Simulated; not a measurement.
Spin states of SiHCl, started from a rough parent molecule geometry. Each multiplicity (1, 3) was relaxed separately, from its own r2SCANh/def2-TZVP geometry; that of the singlet:

```xyz
3

Si     0.1562    -0.0426     0.8082
H      1.2043    -0.3344    -0.2616
Cl    -1.3605     0.3770    -0.5466
```

Charge 0. Energies are electronic, without zero-point terms. Runs at multiplicity 5 are not shown (unconverged, doubtful or too high), so this orders the listed states alone. The multiplicity alone is fixed; the spatial state is the one that the search reached.

**Question.** Which multiplicity is lowest with frozen-core CCSD(T)/def2-TZVP (restricted for the singlet, unrestricted otherwise), and by how much?

**Answer.** Singlet < triplet. The singlet lies lowest; the triplet follows 33.4 kcal/mol above it.

| state | ΔE (kcal/mol) | <S²> of the reference | point group | bonding | Hessian |
|---|---|---|---|---|---|
| singlet | 0.0 | 0.00 | Cs | same bonds, bent, 96° | minimum |
| triplet | 33.4 | 2.01 | Cs | same bonds, bent, 116° | minimum |

- singlet: distances Si1–H2 1.520 Å, Si1–Cl3 2.084 Å; angles at Si1 96°.
- triplet: distances Si1–H2 1.488 Å, Si1–Cl3 2.058 Å; angles at Si1 116°.

singlet: The log notes that the restricted HF determinant, a minimum among restricted ones, is lowered by spin polarisation, as is common in HF with low-lying triplets, stretched bonds or diradicals.
